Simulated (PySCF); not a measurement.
Gas-phase reaction: CF₄ + Br₂ → CF₃Br + BrF

Computed with PySCF and rigid-rotor harmonic-oscillator thermochemistry at 1 bar. † marks an energy on the PBE0/def2-TZVP geometry and frequencies; other levels use their own. CCSD(T) freezes the core. 6-31G* has spherical d functions here. All species are closed-shell singlets. B3LYP is the form with VWN-RPA correlation. Br: all electrons, no relativistic terms. CCSD(T) isn't extrapolated to the basis-set limit.

CCSD(T)/def2-TZVPP† gives ΔH°(298 K) = 194 kJ.

Problem. What do HF/def2-TZVP†, PBE/def2-SVP, B3LYP/6-31G* give?

Solution. HF/def2-TZVP†: 233 kJ; PBE/def2-SVP: 202 kJ; B3LYP/6-31G*: 210 kJ. For scale, ΔH°(298 K) is 194 kJ at this level, 189 kJ at ωB97M-V/def2-TZVP†, and runs from 170 to 249 kJ over the 20 levels computed.
